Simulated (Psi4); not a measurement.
Intended: germanium atom (Ge), triplet, R2SCAN/6-311G** in Psi4.

Here is a job for Psi4.
```
memory 2 GB

molecule {
0 3
Ge    0.00000000    0.00000000    0.00000000
}

set {
  basis 6-311g**
}

energy('r2scan')
print_variables()
```

It wrote (shortened):

```
  Energy threshold   = 1.00e-06
  Density threshold  = 1.00e-06
  Integral threshold = 1.00e-12

  ==> Primary Basis <==

  Basis Set: 6-311G**
    Blend: 6-311G**
    Number of shells: 18
    Number of basis functions: 44
    Number of Cartesian functions: 47
    Spherical Harmonics?: true
    Max angular momentum: 2

Traceback (most recent call last):
  File "psi4", line 375, in <module>
  File "<string>", line 21, in <module>
  File "site-packages/psi4/driver/driver.py", line 533, in energy
  File "site-packages/psi4/driver/procrouting/proc.py", line 2760, in run_scf
  File "site-packages/psi4/driver/procrouting/proc.py", line 1939, in scf_helper
  File "site-packages/psi4/driver/procrouting/proc.py", line 1438, in scf_wavefunction_factory

RuntimeError:
Fatal Error: RHF: RHF reference is only for singlets.
The most recent 5 function calls were:

psi::PsiException::PsiException(std::__cxx11::basic_string<char, std::char_traits<char>, std::allocator<char> >, char const*, int)

Printing out the relevant lines from the Psithon --> Python processed input file:
    0 3
    Ge    0.00000000    0.00000000    0.00000000
    """)
    core.IO.set_default_namespace("")
    core.set_global_option("BASIS", "6-311g**")
--> energy('r2scan')
    print_variables()

!----------------------------------------------------------------------------------!
!                                                                                  !
! Fatal Error: RHF: RHF reference is only for singlets.                            !
! The most recent 5 function calls were:                                           !
! psi::PsiException::PsiException(std::__cxx11::basic_string<char,                 !
!     std::char_traits<char>, std::allocator<char> >, char const*, int)            !
!                                                                                  !
!----------------------------------------------------------------------------------!
```

Question: Why isn't this the intended calculation, and what should change?

Answer: The reference was left at its restricted default for an open shell. The program stops before any SCF cycle: `Fatal Error: RHF: RHF reference is only for singlets.`. Mend: set reference uhf or uks.
```diff
   basis 6-311g**
+  reference uks
 }
```
The mended run converges to -2076.86613 Eh.
